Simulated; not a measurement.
Po I, 84 electrons, occupied as [Hg] 6p4. Method: scalar-relativistic Kohn-Sham, PBE, spin-polarised, spherical densities, finite nucleus; open shells are filled with parallel spins first (spin-orbit coupling, left out, can overturn this in heavy ions); Fermi nuclear charge, rms radius 5.5628 fm; computed with a radial shooting solver on a logarithmic mesh with Libxc functionals.

Radial electron density D(r) = 4 pi r^2 rho(r):

r (bohr)  D(r) (e/bohr)   spin D(r)
0.002045          36.13   -0.000101
0.002772          51.62   -0.000115
0.003787          71.10  -0.0000765
0.005132          91.50    0.000110
0.007011          109.3    0.000679
0.009502          117.9     0.00203
0.01288           114.8     0.00482
0.01759           105.9     0.00978
0.02384           108.4      0.0159
0.03257           133.6      0.0192
0.04415           158.9      0.0126
0.06031           149.3    -0.00168
0.08174           126.3     0.00157
0.1117            141.8      0.0291
0.1513            144.9      0.0210
0.2051            97.55   -0.000307
0.2802            93.53      0.0560
0.3798            98.27      0.0266
0.5188            53.66      0.0277
0.7031            30.67       0.169
0.9606            23.55      0.0118
1.302             12.39      0.0724
1.779             5.682       0.682
2.41              3.095       0.943
3.267             1.390       0.577
4.463            0.3770       0.165
6.048           0.05851      0.0229
8.263          0.003767     0.00106

D(r) has 4 maxima, at r = 0.0101, 0.0482, 0.133, 0.340 bohr, and minima at 0.0198, 0.0851, 0.241 bohr, inside which lie 1.86, 10.92, 30.03 electrons.

Cost: the calculation behind this took 0.39 s on one thread (processor not recorded).
